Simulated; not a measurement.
Zn+, 29 electrons, occupied as [Ar] 3d10 4s1 (the NIST ground configuration). All-electron calculation, scalar-relativistic Kohn-Sham, LDA (Slater exchange, Perdew-Wang correlation), spin-unpolarised, spherical densities, finite nucleus; Fermi nuclear charge, rms radius 3.9283 fm. Program: a radial shooting solver on a logarithmic mesh with Libxc functionals.

Radial electron density D(r) = 4 pi r^2 rho(r):

```
   r/bohr * D(r) (the largest magnitude, 41.5, reaches the edge; | marks zero)
 0.002618 | *
 0.003549 |   *
 0.004771 |     *
 0.006414 |        *
 0.008693 |              *
  0.01169 |                     *
  0.01584 |                              *
   0.0213 |                                       *
  0.02886 |                                              *
   0.0388 |                                               *
  0.05217 |                                           *
  0.07071 |                                      *
  0.09506 |                                         *
   0.1288 |                                                   *
   0.1732 |                                                      *
   0.2348 |                                         *
   0.3156 |                          *
   0.4243 |                           *
   0.5751 |                                *
   0.7732 |                         *
    1.048 |            *
    1.409 |    *
    1.909 | *
    2.567 |*
    3.451 *
    4.678 *
    6.289 *
```

D(r) has 3 maxima, at r = 0.0353, 0.160, 0.571 bohr, and minima at 0.0754, 0.359 bohr, inside which lie 2.10, 10.90 electrons.

The run behind this took 0.13 s on one thread of Arm Neoverse N1. The host was shared with other jobs.
